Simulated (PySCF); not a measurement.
Finite-field polarisability of Bi(2+) (bismuth, charge +2)

[Xe] 4f14 5d10 6s2 6p1, 2P determinant. Calculation: PySCF 2.14, in aug-cc-pVDZ-PP with ECP60MDF (5s4p3d, 32 functions); scalar relativity through the core potential. Frozen: 5s2 5p6 5d10. Energy changes in a uniform field (μhartree):

```tsv
axis	F (au)	HF	MP2	CCSD	CCSD(T)
x	0.0035	-98.498	-96.986	-96.045	-96.041
x	0.007	-394.012	-387.964	-384.201	-384.188
y	0.0033	-98.191	-97.736	-97.015	-97.011
y	0.0066	-392.931	-391.117	-388.232	-388.215
```

By symmetry the remaining axis equals x.

**Question.** Derive α along x at CCSD(T) from the two fields.

**Answer.** With ΔE = −αF²/2 − γF⁴/24, α = −(16 ΔE(F) − ΔE(2F))/(6F²) = 15.68 bohr³.

**Question.** And the mean polarisability at each level?

**Answer.** The components xx, yy, zz at CCSD(T) are 15.68, 17.81, 15.68, the third axis being equal by symmetry to one of the two computed. Means: HF 16.73, MP2 16.54, CCSD 16.39, CCSD(T) 16.39 bohr³.

Spin-orbit coupling, absent here, splits the open shell strongly.

A double-zeta set is small for polarisabilities.
